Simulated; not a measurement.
A set of 12 reactions (substitution), with CCSD(T)/CBS values in kJ/mol:

```csv
reaction,ΔE
`N=C(F)F` + `C=N` → `C=NC(=N)F` + H–F,-37.1
`CC(=S)CF` + H₂Se → `CC(=S)[SeH]` + `CF`,-1.7
`C/C(F)=[CH]\[ZnH]` + HBr → `C/C(F)=C/Br` + `[ZnH2]`,66.4
`OB1CC1Br` + HCl → `OB1CC1Cl` + HBr,13.2
`C[O][InH][C]#N` + `[OH][GaH2]` → `N#C[O][GaH2]` + `C[O][InH2]`,106.6
`CC[SiH2][TeH]` + `O[Si](O)([SiH3])Br` → `CO[Si](O)([SiH3])Br` + `C[SiH2][TeH]`,45.5
`CC1(O)[SiH2][Se]1` + H–F → `CC1(F)[SiH2][Se]1` + H₂O,9.8
`F[SiH2]C1C=NC1` + H–F → `FC1C=NC1` + `F[SiH3]`,92.0
`O[C@@H]1S[Si@H]1F` + H–F → `F[C@H]1S[Si@@H]1F` + H₂O,12.6
`N#[C][Ge]([Cl])([Cl])[Cl]` + `[OH][GaH2]` → `N#C[O][GaH2]` + `[Cl][GeH]([Cl])[Cl]`,55.7
`C[O][In]([SH])[O]C` + `FCSS` → `CSSCF` + `C[O][In]([OH])[SH]`,-69.3
`CC(C)F` + `N=CO` → `CC(F)OC=N` + CH₄,14.0
```

Computed with an electronic-structure code on PBE0-D4/def2-TZVP structures; ΔE is electronic, products minus reactants. CCSD(T)/CBS adds triple-zeta CCSD(T) − MP2 to the extrapolated MP2 energy (def2 sets, frozen cores). This one scheme is used for every species. Double bonds are as drawn, so ΔE can hold a change between cis and trans. Functionals use def2-TZVPP. B3LYP here is the variant with VWN-RPA as its local correlation; programs differ in this. def2 core potentials past Kr. For Br, Ga, Ge, In, Se, Te outer-core shells are correlated without core-valence functions, which leaves a few kJ/mol of doubt a bond. Scalar relativity is left out up to krypton. Each species was taken in one conformer, which may not be the lowest.

Task: Give the mean, mean absolute and largest difference (level minus CCSD(T)/CBS, kJ/mol) for: r2SCAN-D4, ωB97X-V, ωB97M-V, PBE0, B3LYP, HF/def2-TZVPP, MP2/def2-TZVPP, SCS-MP2/def2-TZVPP, CCSD/def2-TZVPP, CCSD(T)/def2-TZVPP, HF/def2-QZVPP, MP2/def2-QZVPP, HF/CBS(def2), CCSD/CBS(def2). (Best estimate.)

Result: the program gave:
```json
{"level": "r2SCAN-D4", "mean": "-6.2", "mean absolute": "8.6", "largest": "-29.0"}
{"level": "ωB97X-V", "mean": "-4.9", "mean absolute": "9.6", "largest": "-19.1"}
{"level": "ωB97M-V", "mean": "-3.2", "mean absolute": "7.3", "largest": "-14.7"}
{"level": "PBE0", "mean": "-6.1", "mean absolute": "8.8", "largest": "-31.4"}
{"level": "B3LYP", "mean": "-7.8", "mean absolute": "11.6", "largest": "-27.9"}
{"level": "HF/def2-TZVPP", "mean": "-6.6", "mean absolute": "15.1", "largest": "-37.5"}
{"level": "MP2/def2-TZVPP", "mean": "1.9", "mean absolute": "4.3", "largest": "-8.9"}
{"level": "SCS-MP2/def2-TZVPP", "mean": "0.0", "mean absolute": "3.2", "largest": "7.2"}
{"level": "CCSD/def2-TZVPP", "mean": "-0.2", "mean absolute": "4.0", "largest": "9.8"}
{"level": "CCSD(T)/def2-TZVPP", "mean": "-0.1", "mean absolute": "2.9", "largest": "6.6"}
{"level": "HF/def2-QZVPP", "mean": "-6.8", "mean absolute": "15.3", "largest": "-37.1"}
{"level": "MP2/def2-QZVPP", "mean": "1.9", "mean absolute": "5.2", "largest": "12.5"}
{"level": "HF/CBS(def2)", "mean": "-6.8", "mean absolute": "15.3", "largest": "-37.1"}
{"level": "CCSD/CBS(def2)", "mean": "-0.1", "mean absolute": "1.9", "largest": "3.9"}
```

The largest T1 diagnostic in the set is 0.017, for `C[O][InH][C]#N` (customary mark 0.02).

CCSD(T)/CBS is a level of theory with its own doubt, and the functionals carry their triple-zeta basis error, so these figures describe this set and don't rank the functionals.

Wall times of runs on species here (2 to 13 atoms): PBE0-D4/def2-TZVPP single point (41 runs), 0.15 to 7 s each on 2 to 4 threads, plus one NVIDIA H100 GPU for 2 of the runs; B97M-V/def2-TZVPP single point (29 runs), 0.45 to 14 s each on 2 to 4 threads, plus one NVIDIA H100 GPU for one of the runs; CCSD(T)/def2-QZVPP single point (11 runs), 0.75 s to 9.2 min each on 2 threads, plus one NVIDIA H100 GPU for one of the runs; wB97M-V/def2-TZVPP single point (41 runs), 0.55 to 20 s each on 2 to 4 threads, plus one NVIDIA H100 GPU for 2 of the runs; PBE0-D4/def2-TZVP relaxation (41 runs), 0.65 s to 2.2 min each on 2 to 4 threads, plus one NVIDIA H100 GPU for 3 of the runs; PBE0-D4/def2-TZVP vibrational analysis (29 runs), 0.8 s to 3.3 min each on 2 to 4 threads, plus one NVIDIA H100 GPU for one of the runs. They ran on various AMD EPYC, Arm Neoverse and Intel Xeon processors (where recorded). Some hosts and some GPUs were shared with other jobs. The program was a development build.
